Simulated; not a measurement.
`[BH2][GeH2][CH3]` + `[SiH3]CC=[Se]` → `[CH3][GeH2][CH]=[Se]` + `BC[SiH3]`  (redistribution)

Computed with an electronic-structure code on PBE0-D4/def2-TZVP structures; ΔE is electronic, products minus reactants. CCSD(T)/CBS adds triple-zeta CCSD(T) − MP2 to the extrapolated MP2 energy (def2 sets, frozen cores). Functionals use def2-TZVPP. B3LYP here is the variant with VWN-RPA as its local correlation; programs differ in this. For Ge, Se outer-core shells are correlated without core-valence functions, which leaves a few kJ/mol of doubt a bond. Scalar relativity is left out up to krypton. One conformer a species, not always the lowest.

(1) Is it downhill or uphill in electronic energy at CCSD(T)/CBS, and by how much? (Estimate.)

(2) What do these levels give: r2SCAN-D4, PBE0-D4, PBE, B3LYP, HF/def2-TZVPP, SCS-MP2/def2-TZVPP, CCSD(T)/def2-TZVPP, MP2/def2-QZVPP, SCS-MP2/def2-QZVPP, HF/CBS(def2), MP2/CBS(def2), CCSD/CBS(def2)? (An estimate is asked.)

Largest T1 diagnostic among the species: 0.016.

Results:

(1) The program gave: Downhill: ΔE = -46.4 kJ/mol.

(2) Computed: r2SCAN-D4 -41.7, PBE0-D4 -40.0, PBE -38.7, B3LYP -40.8, HF/def2-TZVPP -40.4, SCS-MP2/def2-TZVPP -51.0, CCSD(T)/def2-TZVPP -48.5, MP2/def2-QZVPP -50.9, SCS-MP2/def2-QZVPP -50.3, HF/CBS(def2) -40.6, MP2/CBS(def2) -49.9, CCSD/CBS(def2) -45.1 kJ/mol.

In def2-TZVPP, CCSD(T) changes the Hartree–Fock value by −8.0 kJ/mol (the triples alone add −1.4 kJ/mol) and MP2 changes it by −11.5 kJ/mol.

Wall-clock times of runs on species here (10 atoms): PBE0-D4/def2-TZVPP single point (4 runs), 2.6 to 4.1 s each on 2 to 4 threads; PBE0-D4/def2-TZVP vibrational analysis (2 runs), 96 s to 1.8 min each on 2 threads. They ran on various Arm Neoverse and Intel Xeon processors. The hosts were shared with other jobs. The program was a development build.
